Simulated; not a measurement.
Molecule: C₄H₁₀N, net charge -1, singlet state. It need not be the lowest isomer of its formula. Whether it binds its extra electron was not tested at this geometry. 
Coordinates optimised at B3LYP-D3(BJ)/def2-TZVP:
```xyz
15

C      2.3246    -0.5384     0.0223
C      0.9470     0.0359     0.3658
N      0.0460    -0.1469    -0.7037
C     -1.1549     0.5692    -0.5244
C     -2.1465     0.0202     0.5445
H      2.2273    -1.6039    -0.2074
H      2.7182    -0.0463    -0.8723
H      3.0411    -0.4186     0.8456
H      1.0886     1.1247     0.6385
H      0.6556    -0.4301     1.3515
H     -0.9911     1.6533    -0.2394
H     -1.7154     0.6004    -1.4759
H     -1.6874     0.0190     1.5374
H     -2.4129    -1.0134     0.2994
H     -3.0671     0.6220     0.5993
```
Charge -1, spin multiplicity 1.

Basis-set convergence of Hartree-Fock and CCSD correlation energies (hartree) with the program. Correlated levels leave the core frozen unless marked. Spin-orbit coupling is left out. No relativistic terms. This anion needs diffuse functions, which these sets lack.

| basis | functions | E(HF) | E(corr, CCSD) |
|---|---|---|---|
| cc-pVDZ | 120 | -211.65852 | -0.83103 |
| cc-pVTZ | 290 | -211.72634 | -0.99163 |
| cc-pVQZ | 575 | … | … |

Task: Some entries are withheld; supply them.

Result: 
- cc-pVQZ, E(HF): -211.74418
- cc-pVQZ, E(corr, CCSD): -1.04076
